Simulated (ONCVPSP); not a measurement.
## PBEsol ONCV dataset for H, scalar-relativistic all-electron reference.

| Item | Value |
| --- | --- |
| Element | hydrogen (H) |
| Generator | ONCVPSP 4.0.1 |
| Type | optimised norm-conserving Vanderbilt (ONCV) |
| Functional | PBEsol |
| Relativity | scalar-relativistic |
| Frozen core | none |
| Valence charge | 1 |
| Reference configuration | 1s1 |
| Partial waves | 1s: rc 1.55 bohr, ncon 5, nbas 9, qcut 9.5 1/bohr, 2 projectors, debl 2.7 Ha; p scattering state at 0.42 Ha: rc 1.55 bohr, ncon 5, nbas 8, qcut 5 1/bohr, 2 projectors, debl 3.6 Ha |
| Local potential | polynomial inside 1.20 bohr (lpopt 5, dvloc0 0 Ha) |
| Core correction | none |

All-electron outer shells of the reference configuration (PBEsol, scalar-relativistic, ld1.x):

| shell | level (eV) | outermost node (bohr) | outermost maximum (bohr) |
| --- | --- | --- | --- |
| 1s | -6.33 | – | 1.05 |

Problem. Estimate the cutoffs (Ha) at which the residual kinetic energy of the hardest occupied pseudo-wave falls to 1 and 0.1 mHa per electron.

Solution. 15 Ha and 23 Ha.

Problem. What does a ghost test show?

Solution. No bound ghost flagged; no localised positive-energy state flagged.

Cost: the ONCVPSP run behind this took 1.8 s (wall time) on one thread (processor not recorded).
